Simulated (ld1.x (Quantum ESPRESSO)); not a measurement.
## Pseudopotential generation for chlorine (Cl): PAW, PBE, scalar-relativistic.

```json
{"Element": "chlorine (Cl)", "Generator": "ld1.x (Quantum ESPRESSO) 7.5", "Type": "PAW", "Functional": "PBE", "Relativity": "scalar-relativistic", "Frozen core": "[Ne]", "Valence charge": "7", "Reference configuration": "3s2 3p5", "Partial waves": "3s (bound): rcut 1.25, rcutus 1.40 bohr; 3s channel at -0.9 Ry: rcut 1.25, rcutus 1.40 bohr; 3p (bound): rcut 1.20, rcutus 1.65 bohr; 3p channel at 2 Ry: rcut 1.20, rcutus 1.65 bohr; 3d channel at 0.1 Ry: rcut 1.05, rcutus 1.15 bohr; 3d channel at 2.4 Ry: rcut 1.05, rcutus 1.15 bohr", "Local potential": "all-electron potential smoothed inside 1.15 bohr (lloc = -2)", "Core correction": "Bessel-smoothed model core inside 1.05 bohr", "Augmentation charge": "BESSEL, radius 0.95 bohr"}
```

All-electron outer shells of the reference configuration (PBE, scalar-relativistic, ld1.x):

```tsv
shell	level (eV)	outermost node (bohr)	outermost maximum (bohr)
2s	-252.70	0.12	0.36
2p	-191.63	–	0.30
3s	-20.69	0.55	1.29
3p	-8.59	0.53	1.43
```

(1) Does this generation succeed?

Results:

(1) No. ld1.x (Quantum ESPRESSO) 7.5 stopped with "new_paw_hamiltonian: negative rho": the spherical valence density built from the smooth waves and the augmentation charge turned negative at some radius.

Timing: the run behind this lasted 0.1 s of wall time on one thread (processor not recorded).
